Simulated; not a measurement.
Reaction (ligand exchange at the Si–N bond): `N[Si]1([SiH3])CC1` + PH₃ → `[SiH3][Si]1(P)CC1` + NH₃

Isolated molecules relaxed with PBE0-D4/def2-TZVP; ΔE leaves out vibrations. CBS: MP2 limit from def2 TZ/QZ plus the TZ coupled-cluster correction, frozen cores. This one scheme is used for every species. Functionals use def2-TZVPP. Each species was taken in one conformer, which may not be the lowest.

(1) Is it downhill or uphill in electronic energy at CCSD(T)/CBS, and by how much? (An estimate is asked.)

(2) What do these levels give: BHLYP-D4, ωB97M-V, PBE, r2SCANh, LC-ωPBE, MP2/def2-TZVPP? (Estimate.)

Largest T1 diagnostic among the species: 0.013.

Answers

(1) Computed: Uphill: ΔE = +10.8 kJ/mol.

(2) The program gave: BHLYP-D4 20.5, ωB97M-V 18.3, PBE 3.6, r2SCANh 11.4, LC-ωPBE 17.5, MP2/def2-TZVPP 11.1 kJ/mol.

From PBE to PBE0 (25 % exact exchange), in def2-TZVPP and without D4, ΔE moves by +3.9 kJ/mol. The D4 term adds −5.2 kJ/mol with B3LYP and −3.0 kJ/mol with PBE0; it sums over pairs of atoms, weighted by their polarisabilities, and B3LYP, whose exchange is more repulsive, gets the larger term. In def2-TZVPP, CCSD(T) changes the Hartree–Fock value by −21.1 kJ/mol (the triples alone add −4.8 kJ/mol) and MP2 changes it by −23.2 kJ/mol.

B3LYP here is the variant with VWN-RPA as its local correlation; programs differ in this.

Wall times of runs on species here (4 to 14 atoms): PBE0-D4/def2-TZVPP single point (4 runs), 0.46 to 4.7 s each; CCSD(T)/def2-TZVPP single point (4 runs), 1 s to 16 min each. They ran on 2 to 4 threads of various AMD EPYC, Arm Neoverse and Intel Xeon processors (where recorded). Some hosts were shared, and the program was a development build.
